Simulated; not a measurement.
Program: an electronic-structure code.

input.yaml

```yaml
crystal:
  periodic: [false, false, false]
  atoms:
    - { symbol: Ge, position_ang: [0.158583, 0.142789, 0.874997] }
    - { symbol: Cl, position_ang: [-0.59912, -1.593401, 2.241138] }
    - { symbol: Cl, position_ang: [2.092309, 0.037928, -0.065374] }
    - { symbol: Cl, position_ang: [-1.34265, 1.440508, -0.020684] }
    - { symbol: O, position_ang: [-0.484899, -1.416514, -0.158587] }
    - { symbol: H, position_ang: [-1.448495, -1.254273, -0.310976] }
    - { symbol: F, position_ang: [0.550171, 1.100164, 2.294486] }
magnetization:
  spin_polarized: true
  initial_magnetization: 1
basis:
  gaussian: { orbitals: def2-SVP }
hamiltonian:
  xc: pbe
neb:
  order_check: false
  images: 9
  f_tol: 0.05
  max_iterations: 8
  initial_path: linear
  final_atoms:
    - { symbol: Ge, position_ang: [-0.22986068, 0.01343863, 0.81293298] }
    - { symbol: Cl, position_ang: [1.26801846, -0.57755632, 2.42742197] }
    - { symbol: Cl, position_ang: [2.10116983, -0.4294219, -0.10519742] }
    - { symbol: Cl, position_ang: [-0.13105997, 2.08383702, 0.25250493] }
    - { symbol: O, position_ang: [-0.77988072, -1.20198746, -0.35668394] }
    - { symbol: H, position_ang: [-1.69682365, -1.42936206, -0.09068732] }
    - { symbol: F, position_ang: [-1.60566427, -0.00174692, 1.9147088] }
  n_images: 5
```

Command:

```bash
$ dft run input.yaml --threads 4 --pin off --max-ram 5120MiB --backend cpu --events-out ev --progress --plain --runs-dir out
```

Q: What happens when this is run?

A: The program refused the input.

```
Error: YAML parse error: error: line 32 column 3: unknown field `n_images`, expected one of images, spring, climbing, order_check, relax_end_points, f_tol, exx_force_gate, max_iterations, max_displacement, density_extrapolation, optimiser, initial_path, freeze_fraction, magnetization_jump, magnetization_bend, levels_near_fermi, parallel_images, constraints, final_atoms
  --> <input>:32:3
   |
30 |     - { symbol: H, position_ang: [-1.69682365, -1.42936206, -0.0906…
31 |     - { symbol: F, position_ang: [-1.60566427, -0.00174692, 1.91470…
32 |   n_images: 5
   |   ^ unknown field `n_images`, expected one of images, spring, climbing, order_check, relax_end_points, f_tol, exx_force_gate, max_iterations, max_displacement, density_extrapolation, optimiser, initial_path, freeze_fraction, magnetization_jump, magnetization_bend, levels_near_fermi, parallel_images, constraints, final_atoms
```

Run time: the PBE/def2-SVP path search behind this (7 atoms in its input) lasted 0.02 s of wall time on 4 threads of Arm Neoverse V2. The host was shared with other jobs. The program was a development build.
